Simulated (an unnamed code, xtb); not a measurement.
One start, two levels: GeH3(tBu) (intended: SMILES C[C](C)(C)[GeH3]), every atom displaced at random, sigma 0.10 A.

```xyz
17

Ge    -1.3711     0.9083     0.0125
C      0.0978    -0.0800    -0.2654
C      1.1161     0.4861     0.9128
C      0.6677    -0.1664    -1.4849
C     -0.1605    -1.3978     0.4596
H     -1.3782     2.2454    -0.0761
H     -2.6414     0.4951    -0.7173
H     -2.3215     0.9789     1.3923
H      1.9670    -0.0722     0.8097
H      1.4266     1.8041     0.6414
H      0.7531     0.5935     2.0067
H      0.9205     0.8236    -1.7818
H      0.0093    -0.4636    -2.2802
H      1.5737    -0.6882    -1.5075
H     -1.1234    -1.9844    -0.1200
H     -0.5701    -1.4868     1.5361
H      1.0342    -1.9955     0.4620
```
Charge 0, spin multiplicity 1.

With GFN2-xTB (xtb) the first stationary point (minimum) lies 106.7 kcal/mol below the start; the intended bonds are there; point group C3v.

Question: What does PBE0/def2-TZVP, restricted (unnamed code) give from the same start?

Answer: The same connectivity: the first stationary point (minimum) lies 114.0 kcal/mol below the start; the intended bonds are there; point group C3v.
Bonds (Å): Ge1–C2 1.982, Ge1–H6 1.542, Ge1–H7 1.542, Ge1–H8 1.542, C2–C3 1.525, C2–C4 1.525, C2–C5 1.525, C3–H9 1.097, C3–H10 1.094, C3–H11 1.094, C4–H12 1.094, C4–H13 1.094, C4–H14 1.097, C5–H15 1.094 (the first ones only); angles (°): C2–Ge1–H6 110.3, C2–Ge1–H7 110.3, C2–Ge1–H8 110.3, H6–Ge1–H7 108.6, H6–Ge1–H8 108.6, H7–Ge1–H8 108.6, Ge1–C2–C3 109.0, Ge1–C2–C4 108.9, Ge1–C2–C5 109.0, C3–C2–C4 110.0, C3–C2–C5 110.0, C4–C2–C5 110.0, C2–C3–H9 110.1, C2–C3–H10 111.9 (the first ones only). The multiplicity was held at 1; other spin states were not compared, and one may lie lower. Bonds are judged by distance (1.2 times the sum of covalent radii, 1.32 for bridging hydrogen, 1.5 where pieces are held stiffly; atoms across a flat four-ring of two O, N, S or halogen bridges, and doubly bridged s-block atoms, are not joined).
